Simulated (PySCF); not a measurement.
Molecule: `C(=O)[SiH2][GeH3]`, CH$_{6}$GeOSi.

Cartesian coordinates in Å; atom numbers follow the order of the lines, from 1:
```xyz
10

O     1.131   -1.678   -0.137
C     1.633   -0.584   -0.199
Si    0.497    0.957   -0.066
Ge   -1.511   -0.201    0.184
H     2.730   -0.497   -0.332
H     0.682    1.742   -1.289
H     0.972    1.755    1.068
H    -1.850   -1.084   -0.972
H    -1.555   -1.083    1.388
H    -2.721    0.679    0.332
```

Frames of a GFN2-xTB Langevin trajectory at 300 K; GIAO PBE0/pcSseg-1 shieldings in PySCF 2.14.0 with density-fitted response routines, gas phase, non-relativistic; equivalent atoms averaged within each frame.

δ = σ(ref) − σ, references computed at the same level: ¹⁷O (336.08 ppm) against H2O; ¹³C (186.93 ppm), ²⁹Si (349.16 ppm), ¹H (31.72 ppm) vs TMS; ⁷³Ge (1330.96 ppm) vs GeMe4. The references are static minima.

**Question.** How do the shifts (ppm) fluctuate along the trajectory?

**Answer.** 
| time (fs) | O1 | C2 | Si3 | Ge4 | H5 | H6/H7 | H8/H9/H10 |
| --- | --- | --- | --- | --- | --- | --- | --- |
| optimised geometry | 951.8 | 248.2 | -63.2 | -377 | 12.45 | 4.49 | 3.14 |
| 250 | 995.6 | 263.3 | -50.4 | -395 | 13.01 | 4.95 | 2.72 |
| 425 | 1046.5 | 261.5 | -70.4 | -414 | 12.64 | 4.61 | 3.02 |
| 625 | 921.9 | 236.5 | -62.7 | -383 | 12.62 | 4.37 | 3.39 |
| 800 | 972.5 | 243.7 | -70.7 | -408 | 12.43 | 4.90 | 2.97 |
| 1000 | 942.6 | 250.3 | -68.4 | -390 | 12.05 | 4.58 | 2.66 |
| mean of frames | 975.8 | 251.1 | -64.5 | -398 | 12.55 | 4.68 | 2.95 |
| standard deviation | 48.5 | 11.5 | 8.5 | 13 | 0.35 | 0.24 | 0.29 |

5 frames give an uncertainty of the mean of about the standard deviation over 2.2 at best, since frames this close in time may not be independent; classical motion lacks zero-point vibration, and the reference would need the same averaging.

Cost: 6 timed runs behind this (PBE0/pcSseg-1 NMR shielding; inputs of 10 atoms) took 22 to 26 s of wall time each (median 24 s), on one thread of AMD EPYC or Arm Neoverse N1. The hosts were shared with other jobs.
